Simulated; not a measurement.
Values are calculated unless marked as measured or tabulated.
Rg I, configuration [Rn] 5f14 6d10 7d1 (a chosen configuration; the ground configuration is not known). Code: a radial shooting solver on a logarithmic mesh with Libxc functionals. Model: scalar-relativistic Kohn-Sham, XLYP, spin-polarised, spherical densities, point nucleus; open shells are filled with parallel spins first (spin-orbit coupling, left out, can overturn this in heavy ions).

Local quantities along the radius. ELF = 1/(1 + alpha^2) is the electron localisation function; alpha = (tau - tau_W)/tau_unif compares the Pauli kinetic energy density with that of the uniform gas (summed over spins). tau is taken from the large components.

r (bohr),ELF,alpha
0.001571,0.999,0.02702
0.002233,0.998,0.04190
0.003201,0.995,0.07322
0.004588,0.979,0.1476
0.006524,0.896,0.3405
0.009352,0.584,0.8447
0.0133,0.334,1.412
0.01906,0.495,1.010
0.0271,0.741,0.5913
0.03884,0.650,0.7342
0.05523,0.349,1.365
0.07917,0.605,0.8086
0.1126,0.617,0.7873
0.1613,0.356,1.345
0.2294,0.699,0.6567
0.3288,0.380,1.277
0.4713,0.556,0.8938
0.6702,0.568,0.8724
0.9606,0.449,1.108
1.366,0.572,0.8657
1.958,0.421,1.173
2.784,0.175,2.174
3.99,0.016,7.814
5.673,0.007,11.61
8.132,0.068,3.715
11.56,0.075,3.515
16.57,0.021,6.845
23.57,0.001,27.14

On this mesh the ELF has minima near r = 0.013, 0.055, 0.16, 0.39, 0.96, 4.8 bohr, which separate the shells, and maxima near 0.032 (0.75), 0.094 (0.70), 0.23 (0.70), 0.56 (0.65), 1.4 (0.57).

Timing: the calculation behind this took 0.78 s of wall time on one thread of Arm Neoverse V2. The host was shared with other jobs, which can slow a run.
